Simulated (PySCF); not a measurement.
# Levels of No⁹¹⁺ from EOM-EA-GCCSD

Reference: closed-shell No⁹²⁺, [Ne]; one electron is added. Calculated with PySCF 2.14, two-component X2C-1e with screened spin-orbit coupling, an uncontracted even-tempered set (16 s from 24 bohr⁻², ratio 2.6; 14 p from 31 bohr⁻², ratio 2.6; 6 d from 32 bohr⁻², ratio 2.8; 3 f from 650 bohr⁻², ratio 2.8); frozen 1s2; the 44 highest virtual spinors dropped; of the others 52 kept and the rest restored at second order. No Breit or QED terms. Binding energies in eV.

| level | Koopmans | second order | EOM-CCSD |
| --- | --- | --- | --- |
| 3s1/2 | 15858.4 | 15859.5 | 15859.5 |
| 3p1/2 | 15583.6 | 15584.9 | 15584.9 |
| 3p3/2 | 13739.2 | 13740.2 | 13740.2 |
| 3d3/2 | 13452.7 | 13453.6 | 13453.6 |
| 3d5/2 | 13084.2 | 13084.9 | 13084.9 |

Electric-dipole lines between these computed levels:

```csv
lower,upper,ΔE (eV),vacuum wavelength (nm)
3s1/2,3p1/2,274.60,4.515
3s1/2,3p3/2,2119.3,0.5850
3p1/2,3d3/2,2131.3,0.5817
3p3/2,3d3/2,286.58,4.326
3p3/2,3d5/2,655.25,1.892
```

For comparison, the ionisation energy of No⁹¹⁺ is 15800 ± 300 eV (theoretical estimate listed by NIST; NIST Atomic Spectra Database, ionization energies).

Only part of the computed levels is shown.
